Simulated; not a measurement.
Input (HSE06/def2-TZVPD):

Input:
```yaml
crystal:
  periodic: [false, false, false]
  atoms:
    - {symbol: B, position_ang: [0.65678771, 0.52264725, 0.14110167]}
    - {symbol: F, position_ang: [1.16914149, 1.25053842, -0.82098580]}
    - {symbol: C, position_ang: [-0.55529726, -0.43707369, -0.13540889]}
    - {symbol: F, position_ang: [-0.97676597, -1.13610807, 0.99175585]}
    - {symbol: H, position_ang: [-0.27938564, -1.16432713, -0.91029487]}
    - {symbol: H, position_ang: [-1.40414894, 0.14365984, -0.51969064]}
basis:
  gaussian:
    orbitals: def2-TZVPD
hamiltonian:
  xc: {name: HSE06}
magnetization: {spin_polarized: true, initial_magnetization: 1}
output: {forces: true}
```

Output:

```
Functional definition: HSE06
integrals: 0.08 GiB planned
835 factors; their error is unknown
integrals: 0.11 GiB planned
94 factors; integrals over basis functions are off by at most 2.4e-6 eV
mean field: 0.87 GiB planned
mean field evaluation 1: about -7170.7202 eV, gradient 2.9e1 eV
mean field evaluation 2: about -7169.6790 eV, gradient 3.5e1 eV
mean field evaluation 4: about -7173.9633 eV, gradient 2.0e0 eV
mean field evaluation 8: about -7173.9864 eV, gradient 5.5e-2 eV
mean field evaluation 16: about -7173.9864 eV, gradient 1.7e-5 eV
mean field -7173.98641109 eV, -263.6391379049 hartree, gradient 1.7e-5 eV, S^2 0.752109; 0 other end points of the search recorded, 0 dependent functions left out
the calculation of the forces begins
reference -7173.98646859 eV, -263.6391400182 hartree; 16, 15 occupied and 156, 157 virtual orbitals, 835 factors
Total energy: -7173.98646859 eV, -263.6391400182 hartree
Atom 0 at     0.656788     0.522647     0.141102 Å, force     0.023528     0.053650    -0.111905 eV/Å
Atom 1 at     1.169141     1.250538    -0.820986 Å, force    -0.071988    -0.096336     0.115299 eV/Å
Atom 2 at    -0.555297    -0.437074    -0.135409 Å, force    -0.047951    -0.147627     0.356271 eV/Å
Atom 3 at    -0.976766    -1.136108     0.991756 Å, force     0.122556     0.200365    -0.318039 eV/Å
Atom 4 at    -0.279386    -1.164327    -0.910295 Å, force    -0.000500    -0.019647    -0.025179 eV/Å
Atom 5 at    -1.404149     0.143660    -0.519691 Å, force    -0.025646     0.009595    -0.016446 eV/Å
Dipole moment:    -0.053799     0.052342    -0.330191 e Å
```

It need not be the lowest isomer of its formula.
